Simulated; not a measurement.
Exchange energies: the exact (Fock) value of the Kohn-Sham orbitals and density-functional approximations, in hartree. Species: Er53+ [Ne] 3s2 3p3; Am [Rn] 5f7 7s2; Sr [Kr] 5s2. All-electron calculation, non-relativistic Kohn-Sham, LDA (Slater exchange, Perdew-Wang correlation), spin-polarised, spherical densities, point nucleus. Program: a radial shooting solver on a logarithmic mesh with Libxc functionals. Every spin shell is full or empty, so the densities are truly spherical. Functionals are evaluated on that one density, not self-consistently.

functional     Er53+        Am        Sr
exact       -133.988  -454.658  -101.806
LDA          -124.74   -438.72   -96.300
PBE          -133.38   -453.20   -101.40
RPBE         -133.99   -453.66   -101.64
OPTX         -134.71   -464.22   -102.75
WC           -132.29   -452.09   -100.86
AM05         -125.84   -439.48   -96.723
APBE         -134.72   -455.68   -102.24
TPSS         -134.12   -452.57   -101.67
SCAN         -134.29   -454.74   -102.05
MS2          -133.78   -451.64   -101.34
TASK         -130.15   -446.89   -99.325
MVS          -133.59   -454.83   -101.83

Run times: 3 timed runs behind this took 0.17 to 0.51 s of wall time each, on one thread (processor not recorded).
